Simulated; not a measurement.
Polarisability of the plutonium ion Pu+, [Rn] 5f6 7s1, at imaginary frequency. Calculated with a radial shooting solver on a logarithmic mesh with Libxc functionals: scalar-relativistic Kohn-Sham, LB94 model potential, spin-polarised, spherical densities, finite nucleus; open shells are filled with parallel spins first (spin-orbit coupling, left out, can overturn this in heavy ions); Fermi nuclear charge, rms radius 5.8948 fm. Response by self-consistent Sternheimer equations with the Hartree and adiabatic LDA kernel, the relativistic mass of each level held fixed and spin-orbit coupling left out.

w (hartree),alpha1(iw) (bohr^3)
0.00266,48.57
0.0143,48.32
0.0360,46.98
0.0697,43.22
0.118,36.30
0.186,27.67
0.280,19.90
0.413,14.21
0.605,10.22
0.892,7.202
1.35,4.734
2.12,2.769
3.59,1.368
6.94,0.5113
17.5,0.1142

Static values: alpha1 = 48.58 bohr^3 (7.198 angstrom^3; uncoupled 91.98).

Cost: the run behind this took 1.8 s on one thread (processor not recorded).
